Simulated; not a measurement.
Values are calculated unless marked as measured or tabulated.
Q: All-electron atom: the polonium ion Po29+ in [Kr] 4d10 4f9. Code: a radial shooting solver on a logarithmic mesh with Libxc functionals. Model: scalar-relativistic Kohn-Sham, BLYP, spin-polarised, spherical densities, finite nucleus; open shells are filled with parallel spins first (spin-orbit coupling, left out, can overturn this in heavy ions); Fermi nuclear charge, rms radius 5.5628 fm. Some entries of the table are withheld. Estimate them.

orbital  occ.  eigenvalue (eV)  <1/r> (bohr^-1)  <r> (bohr)
1s down     1        -94157.71            105.2     0.01554
1s up       1        -94157.69            105.2     0.01554
2s up       1        -17758.65            24.73     0.06538
2s down     1        -17758.44            24.73     0.06538
2p up       3        -15292.54            21.54     0.05966
2p down     3        -15292.36            21.54     0.05966
3s up       1        -5006.815            9.177      0.1685
3s down     1        -5001.020            9.186      0.1684
3p up       3        -4303.694            8.259      0.1707
3p down     3        -4297.734            8.267      0.1705
3d up       5        -3608.703            7.734      0.1547
3d down     5        -3604.127            7.742      0.1545
4s up       1              (1)            4.078      0.3610
4s down     1              (2)            4.071      0.3614
4p up       3              (3)            3.689      0.3816
4p down     3              (4)            3.682      0.3821
4d up       5        -1317.901            3.379      0.3911
4d down     5        -1309.693            3.371      0.3918
4f up       7        -1033.500            3.092      0.3794
4f down     2        -1024.356            3.084      0.3807

A: 
(1) 4s up eigenvalue (eV): -1822.089
(2) 4s down eigenvalue (eV): -1813.292
(3) 4p up eigenvalue (eV): -1583.585
(4) 4p down eigenvalue (eV): -1575.267

Run time: the calculation behind this took 0.22 s of wall time on one thread (processor not recorded).
